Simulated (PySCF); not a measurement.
Calculation: PBE-D3(BJ)/def2-TZVP // PBE0-D3(BJ)/def2-TZVP run with PySCF. Gas-phase values, no solvent. One relaxed conformer stands for a flexible species; it need not be the lowest. 

Reference species (SMILES): `C[SiH](C)[SiH3]` (neutral, multiplicity 1).

```
Property          Value
-------------  --------
HOMO–LUMO gap   6.22 eV
HOMO           -6.62 eV
```

Changed species: `[SiH3]CC[SiH3]` (Si–C–C–Si torsion 180°).

**Question.** Predict the effect on the HOMO–LUMO gap and HOMO.

**Answer.** the HOMO–LUMO gap rises by 0.18 eV, to 6.40 eV; the HOMO falls by 0.20 eV, to -6.82 eV.
